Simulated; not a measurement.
No+, 101 electrons, occupied as [Rn] 5f14 7s1 (the NIST ground configuration). Method: Dirac Kohn-Sham, BLYP, spin-unpolarised, spherical densities, finite nucleus; Fermi nuclear charge, rms radius 5.9 fm (estimated from 0.836 A^(1/3) + 0.57 fm); computed with a radial shooting solver on a logarithmic mesh with Libxc functionals.

X-ray form factor f0, the Fourier transform of the density (f0(0) = 101):

sin(theta)/lambda (1/angstrom),f0 (electrons)
0.05,99.837
0.1,96.745
0.15,92.501
0.2,87.722
0.25,82.790
0.3,77.957
0.4,69.166
0.5,61.844
0.6,55.852
0.8,46.746
1,40.134
1.25,33.888
1.5,28.872
2,21.148

The calculation behind this took 0.17 s of wall time on one thread (processor not recorded).
